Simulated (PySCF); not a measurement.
**C₆ coefficients of unlike pairs at PBE**

Calculated with PySCF 2.14 from the dipole response of each species, C₆(A,B) = (3/π) ∫ α_A(iu) α_B(iu) du, in atomic units, from isotropic polarisabilities. For ions this is the dispersion term alone; charge-induced terms of lower order in 1/R come first.

```
species                configuration                                                                    basis      relativity  α (bohr³)  C₆ (like pair)
     Mg                [Ne] 3s2 (1S)  x2c-TZVPPall with one added diffuse shell each of s, p, d type (6s5p4d)   spin-free X2C      73.31           649.6
 Rn(2+)  [Xe] 4f14 5d10 6s2 6p4 (3P)                              aug-cc-pwCVTZ-PP with ECP60MDF (8s7p6d4f1g)  core potential      15.50           132.8
 Ga(3+)               [Ar] 3d10 (1S)                                  aug-cc-pVTZ-PP with ECP10MDF (6s5p4d2f)  core potential      1.031           1.142
     F+            [He] 2s2 2p4 (3P)                                                   dyall-av3z (15s9p3d2f)   spin-free X2C      1.856           3.491
```

Estimate C₆ for Ga(3+) with Mg.

The integral gives 16.78. The combination rule 2 C_A C_B / (C_A α_B/α_A + C_B α_A/α_B) gives 16.42 and the geometric mean 27.24.

No spin-orbit coupling is included, so Rn(2+), close to jj coupling, stand for model states.

The other pairs:

| pair | C₆ |
| --- | --- |
| Ga(3+), Rn(2+) | 11.84 |
| F+, Ga(3+) | 1.996 |
| Rn(2+), Mg | 226.4 |
| F+, Rn(2+) | 20.82 |
| F+, Mg | 29.92 |
